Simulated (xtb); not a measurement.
xtb input (GFN2-xTB):

```bash
xtb mol.xyz --gfn 2 --ohess tight --chrg 0 --uhf 1
```
mol.xyz:
```
8

O     -1.39624618    -0.94171768     0.16890955
B     -0.46640601     0.13075269     0.11621147
O     -0.97981201     1.36071687     0.28486753
Si     1.41018412    -0.33708942    -0.29951633
H     -2.28212037    -0.56206601     0.38227049
H     -0.29151485     2.06312890     0.16340019
H      1.88661860    -1.67683446     0.03879544
H      2.42364492     0.70215385    -0.01612257
```

End of the output:

```
       2    225.23    -0.57144 ( 99.76%)    -0.61048 (  0.24%)    -0.57153
       3    272.58    -0.47101 ( 99.89%)    -0.55399 (  0.11%)    -0.47111
   ------------------------------------------------------------------------

   temp. (K)  partition function   enthalpy   heat capacity  entropy
                                   cal/mol     cal/K/mol   cal/K/mol   J/K/mol
 298.15  VIB   6.92                 1996.479     14.859     10.540
         ROT  0.795E+05              888.752      2.981     25.405
         INT  0.550E+06             2885.231     17.840     35.945
         TR   0.628E+27             1481.254      4.968     38.840
         TOT                        4366.4851    22.8081    74.7848   312.8996

       T/K    H(0)-H(T)+PV         H(T)/Eh          T*S/Eh         G(T)/Eh
   ------------------------------------------------------------------------
Note: The following floating-point exceptions are signalling: IEEE_UNDERFLOW_FLAG IEEE_DENORMAL
normal termination of xtb
    298.15    0.695844E-02    0.539703E-01    0.355327E-01    0.184376E-01
   ------------------------------------------------------------------------

         :::::::::::::::::::::::::::::::::::::::::::::::::::::
         ::                  THERMODYNAMIC                  ::
         :::::::::::::::::::::::::::::::::::::::::::::::::::::
         :: total free energy         -13.137215280868 Eh   ::
         ::.................................................::
         :: total energy              -13.155652917868 Eh   ::
         :: zero point energy           0.047011868390 Eh   ::
         :: G(RRHO) w/o ZPVE           -0.028574231389 Eh   ::
         :: G(RRHO) contrib.            0.018437637000 Eh   ::
         :::::::::::::::::::::::::::::::::::::::::::::::::::::

optimized geometry written to: xtbopt.xyz

           -------------------------------------------------
          | TOTAL ENERGY              -13.155652917868 Eh   |
          | TOTAL ENTHALPY            -13.101682612515 Eh   |
          | TOTAL FREE ENERGY         -13.137215280868 Eh   |
          | GRADIENT NORM               0.000347374838 Eh/α |
          | HOMO-LUMO GAP               2.927068458066 eV   |
           -------------------------------------------------

------------------------------------------------------------------------
------------------------------------------------------------------------
 total:
 SCF:
 ANC optimizer:
 analytical hessian:
```
